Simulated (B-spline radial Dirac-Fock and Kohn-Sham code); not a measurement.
Cm⁺: non-radiative channels of the N6 vacancy

System: the Cm⁺ ion, configuration [Rn] 5f7 7s1 7p1 (not the ground configuration).

The run's input, task.json:

```json
{"items": [{
  "Z": 96,
  "q": 1,
  "cfg": [[1, 0, 2], [2, 0, 2], [2, 1, 6], [3, 0, 2], [3, 1, 6], [3, 2, 10], [4, 0, 2], [4, 1, 6], [4, 2, 10], [4, 3, 14], [5, 0, 2], [5, 1, 6], [5, 2, 10], [5, 3, 7], [6, 0, 2], [6, 1, 6], [7, 0, 1], [7, 1, 1]],
  "A": 247,
  "rrms": 5.8153,
  "do": ["binding", "quiet", "decay"],
  "holes": ["K", "L1", "L2", "L3", "M1", "M2", "M3", "M4", "M5", "N1", "N2", "N3", "N4", "N5", "N6", "N7"]
}]}
```

Run with: `python xray_run.py task.json out`

Level of theory: independent-particle rates on relativistic LDA orbitals of the hole state (multipoles up to L = 3, Coulomb Auger matrix elements, transition energies from Dirac-Fock); a radial finite-basis atomic code. Kinetic energies are configuration averages from the vacuum level; the two-hole energies are estimated from single-hole states.

| transition | kinetic energy (eV) | width (meV) | share (%) |
| --- | --- | --- | --- |
| N6-O2O5 | 18.03 | 12.4 | 2.6 |
| N6-O1O6 | 62.38 | 35.4 | 7.3 |
| N6-O3O4 | 80.05 | 37.1 | 7.7 |
| N6-O3O5 | 92.52 | 29.6 | 6.1 |
| N6-O2O6 | 137.8 | 34.7 | 7.2 |
| N6-O3O6 | 210.1 | 54.4 | 11.3 |
| N6-O4O6 | 323.8 | 49.2 | 10.2 |
| N6-O5O6 | 334.1 | 72.2 | 15.0 |
| N6-O6O6 | 451.9 | 17.6 | 3.6 |
| N6-O6O7 | 453.3 | 28.9 | 6.0 |

The listed channels hold 77 % of the non-radiative rate. Summed by principal shells, of 0.483 eV in all: NOO 87.5 %, NOP 11.9 %, NOQ 0.5 %.

Values without a named source are computed, but for edge energies of neutral atoms, which are taken from tables.
